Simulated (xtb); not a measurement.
H2Zn (SMILES [ZnH2]), singlet, geometry from GFN2-xTB (such geometries of metal compounds can be far from the true shape); GFN2-xTB with ALPB(water) (xtb).

This input is right and runs as meant.

xtb was given this input:
```
$ xtb mol.xyz --gfn 2 --chrg 0 --uhf 0 --alpb water --json

# file mol.xyz
3

Zn     0.00000000     0.00000000     0.00000000
H     -0.00000000    -0.00000000    -1.49925704
H      0.00000000     0.00000000     1.49925704
```

It converges to -1.56706 Eh.

Edit:
```diff
-H     -0.00000000    -0.00000000    -1.49925704
+H    -0,00000000   -0.00000000   -1.49925704
```

**Question.** What happens when this is run?

**Answer.** The x coordinate of atom 2 has a decimal comma, but its value is zero, so the digits after the comma don't matter. The program accepts it and gives the same energy as the correct input, -1.56706 Eh, so here the slip does no harm.

Edit:
```diff
-H     -0.00000000    -0.00000000    -1.49925704
+H    -0.00000000   -0.00000000
```

**Question.** Predict the outcome of the edited job.

**Answer.** The z coordinate of atom 2 was lost. The program stops before any SCF cycle: `-1- Error: Could not parse coordinates from xyz file`.

Edit:
```diff
-$ xtb mol.xyz --gfn 2 --chrg 0 --uhf 0 --alpb water --json
+$ xtb mol.xyz --gfn 3 --chrg 0 --uhf 0 --alpb water --json
```

**Question.** Predict the outcome of the edited job.

**Answer.** --gfn 3 names no method. The program accepts it and gives the same energy as the correct input, -1.56706 Eh, so here the slip does no harm.

Edit:
```diff
-$ xtb mol.xyz --gfn 2 --chrg 0 --uhf 0 --alpb water --json
+$ xtb mol.xyz --gfn 2 --chrg 0 --uhf 0 --json
 # file mol.xyz
-3
+2
```

**Question.** What does the program do after this edit?

**Answer.** The first line of the XYZ file counts one atom too few, so the last H is ignored and the ZnH radical is computed; with `--alpb water` also gone, it is in the gas phase. The run ends without an error, but with the wrong result: -0.99428 Eh against -1.56706 Eh for the correct input (359.4 kcal/mol). Signs: gap 4.94 eV in place of 7.81 eV; gradient norm 0.042 Eh/bohr in place of 0.000 Eh/bohr.
